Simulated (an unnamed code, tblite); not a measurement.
Removing and adding an electron: Cu(CNMe)(OH) (C2H4CuNO). Charge 0, multiplicity 1. Geometry: PBE0-D4/def2-SVP. The unnamed code, gas phase; energy differences of separate SCF runs; the oxidised species was run as a doublet alone; the reduced species was run as a doublet alone.

```
atom    x (Å)    y (Å)    z (Å)
 Cu1   0.4049   1.4949   1.5113
  C2  -0.0129   0.2729   0.2510
  N3  -0.2677  -0.5232  -0.5650
  C4  -0.5775  -1.4795  -1.5460
  H5  -1.6261  -1.3699  -1.8594
  H6  -0.4296  -2.4932  -1.1452
  H7   0.0723  -1.3446  -2.4231
  O8   0.7571   2.7166   2.7525
  H9   1.6795   2.7259   3.0239
```

The xTB rows come from tblite. HOMO above LUMO, or a gap near zero within one spin, warns that the state may not be the lowest or that an electron is smeared out.

```json
{"level": "GFN1-xTB", "−HOMO (eV)": "9.92", "vertical IE (eV)": "12.92", "−LUMO (eV)": "7.57", "vertical EA (eV)": "4.28", "HOMO–LUMO gap (eV)": "2.34", "IE − EA (eV)": "8.63", "remarks": "–"}
{"level": "GFN2-xTB", "−HOMO (eV)": "9.25", "vertical IE (eV)": "–", "−LUMO (eV)": "7.03", "vertical EA (eV)": "3.35", "HOMO–LUMO gap (eV)": "2.21", "IE − EA (eV)": "–", "remarks": "–"}
{"level": "PBE-D4/def2-TZVP", "−HOMO (eV)": "4.80", "vertical IE (eV)": "8.26", "−LUMO (eV)": "1.77", "vertical EA (eV)": "–", "HOMO–LUMO gap (eV)": "3.03", "IE − EA (eV)": "–", "remarks": "–"}
{"level": "PBE-D4/def2-TZVPD", "−HOMO (eV)": "4.96", "vertical IE (eV)": "–", "−LUMO (eV)": "1.90", "vertical EA (eV)": "-0.37", "HOMO–LUMO gap (eV)": "3.06", "IE − EA (eV)": "–", "remarks": "HOMO above zero (-1 doublet), gap within one spin near zero (-1 doublet)"}
{"level": "r2SCAN-D4/def2-TZVP", "−HOMO (eV)": "5.00", "vertical IE (eV)": "8.19", "−LUMO (eV)": "1.59", "vertical EA (eV)": "–", "HOMO–LUMO gap (eV)": "3.41", "IE − EA (eV)": "–", "remarks": "–"}
{"level": "r2SCAN-D4/def2-TZVPD", "−HOMO (eV)": "5.12", "vertical IE (eV)": "–", "−LUMO (eV)": "1.69", "vertical EA (eV)": "-0.49", "HOMO–LUMO gap (eV)": "3.43", "IE − EA (eV)": "–", "remarks": "HOMO above zero (-1 doublet)"}
{"level": "PBE0-D4/def2-TZVP", "−HOMO (eV)": "6.10", "vertical IE (eV)": "8.19", "−LUMO (eV)": "0.87", "vertical EA (eV)": "–", "HOMO–LUMO gap (eV)": "5.23", "IE − EA (eV)": "–", "remarks": "–"}
{"level": "PBE0-D4/def2-TZVPD", "−HOMO (eV)": "6.23", "vertical IE (eV)": "–", "−LUMO (eV)": "1.03", "vertical EA (eV)": "-0.49", "HOMO–LUMO gap (eV)": "5.20", "IE − EA (eV)": "–", "remarks": "HOMO above zero (-1 doublet)"}
```

   A HOMO above zero means that the electron is unbound at that level or that self-interaction error raises the level; the energy of removing that electron tells which. Raw xTB energy differences between charge states are shifted by several eV; the methods need an empirical correction for them. A negative affinity means that the extra electron isn't bound; its size then hangs on the basis.

Wall times with 9 atoms in the input: PBE-D4/def2-TZVP single point in the unnamed code (2 runs), 1.9 to 4.1 s each on 4 threads; r2SCAN-D4/def2-TZVP single point in the unnamed code (2 runs), 3.8 to 10 s each on 4 threads; PBE-D4/def2-TZVPD single point in the unnamed code (2 runs), 2.7 to 13 s each on 4 threads; PBE0-D4/def2-TZVP single point in the unnamed code (2 runs), 3.7 to 12 s each on 4 threads; PBE0-D4/def2-TZVPD single point in the unnamed code (2 runs), 3.4 to 27 s each on 4 threads; r2SCAN-D4/def2-TZVPD single point in the unnamed code (2 runs), 5.5 to 35 s each on 4 threads. They ran on Arm Neoverse V1. The hosts were shared, so the times are rough. The unnamed code was a development build.
